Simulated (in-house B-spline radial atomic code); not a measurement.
Radial electron density of Np³²⁺, [Kr] 4d10 4f14 5s1. Computed with a radial B-spline atomic code at the basis-set limit: scalar-relativistic (X2C) B3LYP, spin-polarised, spherical fractional occupations, exact exchange averaged over the configuration, Fermi nucleus of rms radius 5.74355 fm.

One-electron X2C: radii and densities carry no picture-change correction, so inner-shell <1/r> comes out high (for 1s by about 2 % at Z = 33, 5 % at 54, 10 % at 75, 30 % at 118) and <r> low.

Columns: r (bohr), 4πr²n(r) (electrons per bohr), bar.

```
0.000215    6.767 ##
0.000261    8.619 ##
0.000318    10.96 ###
0.000386    13.79 ###
 0.00047    17.34 ####
0.000571    21.63 #####
0.000694    26.87 ######
0.000844    33.21 ########
 0.00103    40.94 ##########
 0.00125    49.81 ############
 0.00152    60.18 ###############
 0.00184    71.65 #################
 0.00224    84.65 ####################
 0.00273    98.52 ########################
 0.00331    112.1 ###########################
 0.00403    125.1 ##############################
  0.0049    135.7 #################################
 0.00595    142.5 ##################################
 0.00724    144.5 ###################################
  0.0088    141.1 ##################################
  0.0107    133.2 ################################
   0.013    123.7 ##############################
  0.0158    117.4 ############################
  0.0192    119.3 #############################
  0.0234    132.8 ################################
  0.0284    154.4 #####################################
  0.0346    175.3 ##########################################
   0.042    182.4 ############################################
  0.0511    170.7 #########################################
  0.0621    150.3 ####################################
  0.0755    141.8 ##################################
  0.0918    155.5 #####################################
   0.112    173.2 ##########################################
   0.136    164.8 ########################################
   0.165    131.3 ################################
     0.2    107.1 ##########################
   0.244    112.6 ###########################
   0.296    121.6 #############################
    0.36    102.5 #########################
   0.438    62.08 ###############
   0.532    27.57 #######
   0.647    9.272 ##
   0.787    2.391 #
   0.957   0.4247 
    1.16  0.04425 
    1.41 0.002032 
    1.72 3.17e-05 
    2.09 1.555e-07
```

On this grid the curve has 4 maxima, near 0.00724, 0.042, 0.112, 0.296 bohr.

The 4f down radial function P(r) = rR(r), positive near the nucleus:

```
r (bohr)         P
  0.0158  0.002248
  0.0234  0.008656
  0.0346   0.03113
  0.0511    0.1017
  0.0755    0.2916
   0.112     0.703
   0.165      1.31
   0.244     1.792
    0.36      1.64
   0.532    0.8935
   0.787    0.2306
    1.16   0.01993
```

Timing: the run behind this took 0.3 s of wall time on one thread (processor not recorded).
